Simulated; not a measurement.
The numbers below are computed, except where a source is named.
Question: Species: the neptunium ion Np3+. Configuration: [Hg] 5f4 6p5 7s1 (not the ground configuration). Code: a radial shooting solver on a logarithmic mesh with Libxc functionals. Model: scalar-relativistic Kohn-Sham, PW91, spin-polarised, spherical densities, point nucleus; open shells are filled with parallel spins first (spin-orbit coupling, left out, can overturn this in heavy ions). Some entries of the table are withheld. Estimate them.

| orbital | occ. | eigenvalue (eV) | r(max) (bohr) | <r> (bohr) |
|---|---|---|---|---|
| 1s up | 1 | -119266.5 | 0.007952 | 0.01341 |
| 1s down | 1 | -119266.4 | 0.007952 | 0.01341 |
| 2s up | 1 | -22415.47 | 0.04745 | 0.05633 |
| 2s down | 1 | -22415.43 | 0.04745 | 0.05633 |
| 2p up | 3 | -18541.59 | 0.04071 | 0.05269 |
| 2p down | 3 | -18541.55 | 0.04071 | 0.05269 |
| 3s up | 1 | -5701.231 | 0.1344 | 0.1454 |
| 3s down | 1 | -5700.800 | 0.1344 | 0.1454 |
| 3p up | 3 | -4629.488 | 0.1375 | 0.1500 |
| 3p down | 3 | -4629.037 | 0.1375 | 0.1500 |
| 3d up | 5 | -3718.926 | 0.1125 | 0.1365 |
| 3d down | 5 | -3718.569 | 0.1125 | 0.1365 |
| 4s up | 1 | -1483.745 | 0.2992 | 0.3145 |
| 4s down | 1 | -1483.426 | 0.2992 | 0.3145 |
| 4p up | 3 | -1134.016 | 0.3205 | 0.3394 |
| 4p down | 3 | -1133.737 | 0.3205 | 0.3394 |
| 4d up | 5 | -788.6273 | 0.3234 | 0.3520 |
| 4d down | 5 | -788.3225 | 0.3235 | 0.3520 |
| 4f up | 7 | -424.5196 | 0.2804 | 0.3474 |
| 4f down | 7 | -424.0702 | 0.2804 | 0.3473 |
| 5s up | 1 | -354.1077 | 0.6204 | 0.6530 |
| 5s down | 1 | -352.6501 | 0.6198 | 0.6518 |
| 5p up | 3 | -245.6372 | 0.6904 | 0.7363 |
| 5p down | 3 | -243.7306 | 0.6894 | 0.7344 |
| 5d up | 5 | -133.1564 | 0.7797 | 0.8626 |
| 5d down | 5 | -130.7220 | 0.7774 | 0.8592 |
| 6s up | 1 | -78.2831 | (1) | 1.418 |
| 6s down | 1 | -75.1061 | (2) | 1.422 |
| 6p up | 3 | -51.2896 | 1.555 | 1.715 |
| 6p down | 2 | -48.4136 | 1.561 | 1.730 |
| 5f up | 4 | -32.3432 | 1.015 | (3) |
| 5f down | 0 | -29.3691 | 1.008 | (4) |
| 7s up | 1 | -24.6520 | 2.913 | 3.118 |
| 7s down | 0 | -23.0491 | 2.981 | 3.146 |

Answer: 
(1) 6s up r(max) (bohr): 1.312
(2) 6s down r(max) (bohr): 1.312
(3) 5f up <r> (bohr): 1.310
(4) 5f down <r> (bohr): 1.318

Run time: the run behind this took 0.41 s on one thread (processor not recorded).
